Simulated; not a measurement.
Species: Rg I. Configuration: [Rn] 5f14 6d10 7s1 (a chosen configuration; the ground configuration is not known).

All-electron calculation, Dirac Kohn-Sham, BP86, spin-unpolarised, spherical densities, point nucleus. Program: a radial shooting solver on a logarithmic mesh with Libxc functionals.

Energy parts (hartree):
| part | energy |
|---|---|
| total | -46350.5882 |
| kinetic | 67051.2940 |
| electron-nucleus | -129265.8357 |
| Hartree | 16561.3026 |
| exchange-correlation | -697.3491 |

Orbitals (lengths in bohr, moments of r in powers of bohr; <r^-3> diverges for s and p1/2):
| orbital | occ. | eigenvalue (hartree) | <r> | <r^-3> |
|---|---|---|---|---|
| 1s1/2 | 2 | -6915.444 | 0.009897 | - |
| 2s1/2 | 2 | -1398.922 | 0.04069 | - |
| 2p1/2 | 2 | -1354.140 | 0.03180 | - |
| 2p3/2 | 4 | -973.4430 | 0.04508 | 71540 |
| 3s1/2 | 2 | -373.2334 | 0.1080 | - |
| 3p1/2 | 2 | -353.4821 | 0.1002 | - |
| 3p3/2 | 4 | -261.5889 | 0.1239 | 19360 |
| 3d3/2 | 4 | -233.9196 | 0.1056 | 3505 |
| 3d5/2 | 6 | -218.1453 | 0.1121 | 2351 |
| 4s1/2 | 2 | -105.7550 | 0.2320 | - |
| 4p1/2 | 2 | -96.52153 | 0.2282 | - |
| 4p3/2 | 4 | -70.45199 | 0.2716 | 5650 |
| 4d3/2 | 4 | -57.04277 | 0.2631 | 998.8 |
| 4d5/2 | 6 | -52.82135 | 0.2746 | 645.7 |
| 4f5/2 | 6 | -35.21553 | 0.2540 | 175.1 |
| 4f7/2 | 8 | -33.97907 | 0.2594 | 158.8 |
| 5s1/2 | 2 | -26.96168 | 0.4603 | - |
| 5p1/2 | 2 | -22.94760 | 0.4695 | - |
| 5p3/2 | 4 | -15.55300 | 0.5553 | 1594 |
| 5d3/2 | 4 | -9.97862 | 0.5889 | 253.4 |
| 5d5/2 | 6 | -8.93397 | 0.6148 | 160.2 |
| 5f5/2 | 6 | -2.40691 | 0.7236 | 31.40 |
| 5f7/2 | 8 | -2.19315 | 0.7415 | 27.91 |
| 6s1/2 | 2 | -4.64693 | 0.9497 | - |
| 6p1/2 | 2 | -3.25102 | 1.022 | - |
| 6p3/2 | 4 | -1.77241 | 1.267 | 293.6 |
| 6d3/2 | 4 | -0.30368 | 1.763 | 25.93 |
| 6d5/2 | 6 | -0.20382 | 1.945 | 14.45 |
| 7s1/2 | 1 | -0.32006 | 2.553 | - |

The highest occupied level is 6d5/2 at -5.546 eV. The density falls to 0.001 e/bohr^3 at r = 4.37 bohr.

Time and hardware: the calculation behind this took 0.23 s of wall time on one thread (processor not recorded).
